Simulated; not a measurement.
The actinium ion Ac3+, configuration [Rn] (the NIST ground configuration). All-electron calculation, Dirac Kohn-Sham, PBE, spin-unpolarised, spherical densities, finite nucleus; Fermi nuclear charge, rms radius 5.6697 fm. Program: a radial shooting solver on a logarithmic mesh with Libxc functionals.

Unscreened Slater integrals over Kohn-Sham orbitals (hartree). Large and small components are both included.

integral            value
F0(6p3/2,6p3/2)   0.45338
F2(6p3/2,6p3/2)   0.24952
F0(6p3/2,6p1/2)   0.47666
G2(6p3/2,6p1/2)   0.25042
F0(6p3/2,6s1/2)   0.49695
G1(6p3/2,6s1/2)   0.29987
F0(6p3/2,5d5/2)   0.55210
F2(6p3/2,5d5/2)   0.18311
G1(6p3/2,5d5/2)  0.055277
G3(6p3/2,5d5/2)  0.052617
F0(6p1/2,6p1/2)   0.50592
F0(6p1/2,6s1/2)   0.53211
G1(6p1/2,6s1/2)   0.36502
F0(6p1/2,5d5/2)   0.60618
G3(6p1/2,5d5/2)  0.079126
F0(6s1/2,6s1/2)   0.56438
F0(6s1/2,5d5/2)   0.66169
G2(6s1/2,5d5/2)   0.12462
F0(5d5/2,5d5/2)   0.92365
F2(5d5/2,5d5/2)   0.48955
F4(5d5/2,5d5/2)   0.33237

Run time: the calculation behind this took 0.16 s on one thread (processor not recorded).
